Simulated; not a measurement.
Valence configurations of Cm IV (all share [Rn]). All-electron calculation, scalar-relativistic Kohn-Sham, PBE, spin-polarised, spherical densities, point nucleus; open shells are filled with parallel spins first (spin-orbit coupling, left out, can overturn this in heavy ions). Program: a radial shooting solver on a logarithmic mesh with Libxc functionals. Energies are relative to 5f7; eigenvalues in eV for spin up.

valence,E (eV),moment (Bohr magnetons),e(5f),e(6d),e(7p),e(7s)
5f7,0.000,7,-32.257,-,-,-
5f5 7s2,26.657,5,-44.814,-,-,-27.307
5f5 6d2,22.238,7,-40.706,-27.073,-,-
5f6 6d1,9.851,7,-36.436,-25.404,-,-
5f5 7p2,40.901,7,-47.511,-,-21.640,-
5f6 7p1,17.787,7,-39.780,-,-19.464,-
5f6 7s1,10.621,7,-38.390,-,-,-25.822
5f6.5 7s0.5,4.811,7,-35.284,-,-,-24.735
5f5 7s1 7p1,33.166,7,-46.169,-,-20.899,-28.684
5f6.5 6d0.5,4.618,7,-34.333,-24.551,-,-

NIST lists [Rn] 5f7 as the ground configuration; this level of theory agrees among the configurations tried. The energies are those of spherical high-spin densities, not of single terms.

Run times: 10 timed runs behind this took 0.49 to 0.51 s of wall time each (median 0.5 s), on one thread (processor not recorded).
